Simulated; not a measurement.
Species: CH2O3Si, charge 0, singlet. CH2O3Si (1,3,2-dioxasiletan-4-one, SMILES O=C1O[SiH2]O1).
B3LYP-D3(BJ)/def2-TZVP minimum from the program:
```
Si
O 1 1.6907
C 2 1.3860 1 88.58
O 3 1.1775 2 128.49 1 -180.00
O 3 1.3860 4 128.49 2 180.00
H 1 1.4690 2 114.85 3 112.80
H 1 1.4690 6 113.54 2 -135.00
```

Wanted: enthalpy of formation at 298 K (by atomisation, with harmonic B3LYP-D3(BJ) thermal terms and the atoms' measured values of the G2/97 table; no spin-orbit terms), in kcal/mol. Open shells are spin-unrestricted; no spin-orbit coupling. Cores are frozen in correlated methods. Rows without X2C or -DK are non-relativistic. CBS(X,Y): correlation extrapolated as X^-3, Hartree-Fock from the larger set. A bracket is a step between two methods taken in the basis named. Functionals run without relativity, which enters their misses. '+ core + X2C': CCSD(T) terms for core correlation (cc-pwCVTZ, 1s frozen past Ne) and scalar relativity (cc-pVTZ-DK). For partners of very few electrons the exact lower level stands in for a higher one.

```csv
level,program,enthalpy of formation at 298 K (kcal/mol),difference against the last row
wB97M-V/def2-TZVPD,unnamed code,-153.1,0.3
MP2/cc-pV(Q+d)Z,unnamed code,-174.7,-21.3
"CCSD/CBS(cc-pV(T+d)Z,cc-pV(Q+d)Z)",unnamed code,-132.2,21.2
CCSD(T)/cc-pV(T+d)Z,unnamed code,-125.9,27.5
CCSDT(Q)/cc-pV(D+d)Z,unnamed code,-75.4,78.0
"CCSD(T)/CBS(cc-pV(T+d)Z,cc-pV(Q+d)Z) + [CCSDT(Q) - CCSD(T)]/cc-pV(D+d)Z + core + X2C",unnamed code,-153.4,0.0
```
